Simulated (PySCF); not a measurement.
## Dipole polarisabilities along the noble gases, charge +1

Calculated with PySCF 2.14 for the ground configurations, without spin-orbit coupling: coupled response for Hartree-Fock and DFT. Mean α in bohr³, C₆ of like pairs in atomic units.

```tsv
species	α UHF	α PBE	α PBE0	C₆ UHF	C₆ PBE	C₆ PBE0
He⁺ 1s1 (aug-cc-pVQZ with one added diffuse shell each of s, p, d, f type, non-relativistic)	0.2808	n/a	n/a	0.1015	n/a	n/a
Ne⁺ [He] 2s2 2p5 (aug-cc-pVQZ with one added diffuse shell each of s, p, d, f, g type, non-relativistic)	1.245	1.407	1.352	2.141	2.481	2.364
Ar⁺ [Ne] 3s2 3p5 (aug-cc-pV(Q+d)Z with one added diffuse shell each of s, p, d, f, g type, non-relativistic)	6.793	7.073	6.941	30.49	31.99	31.26
Kr⁺ [Ar] 3d10 4s2 4p5 (aug-cc-pVQZ-PP with one added diffuse shell each of s, p, d, f, g type with ECP10MDF, ECP)	10.55	11.11	10.86	64.37	68.44	66.56
Xe⁺ [Kr] 4d10 5s2 5p5 (aug-cc-pVQZ-PP with one added diffuse shell each of s, p, d, f, g type with ECP28MDF, ECP)	17.79	18.42	18.07	152.2	158.5	154.8
Rn⁺ [Xe] 4f14 5d10 6s2 6p5 (aug-cc-pVQZ-PP with one added diffuse shell each of s, p, d, f, g type with ECP60MDF, ECP)	21.61	22.59	22.08	217.0	228.5	222.5
```

The values depend on the diffuse functions of the basis.
